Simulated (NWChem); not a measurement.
|  | SMILES | formula | geometry optimised at |
|---|---|---|---|
| A | [Al]([CH3])([OH])[I] | CH4AlIO | PBE0/def2-SVP |
| B | [Cl][PbH] | PbHCl, singlet | PBE0/def2-SVP |
| C | [SH][Pb][SH] | PbH2S2, singlet | PBE0/def2-SVP |
| D | Sc1ccco1 | C4H4OS | B3LYP/6-31G* (spherical d) |

Question: Rank by dipole moment, lowest first, as NWChem gives it at BHandHLYP/def2-SVP; def2 core potentials past Kr. Flexible species stand in one conformer each, which need not be the lowest.

Answer: A (0.84 D), D (1.56 D), C (3.41 D), B (3.91 D)
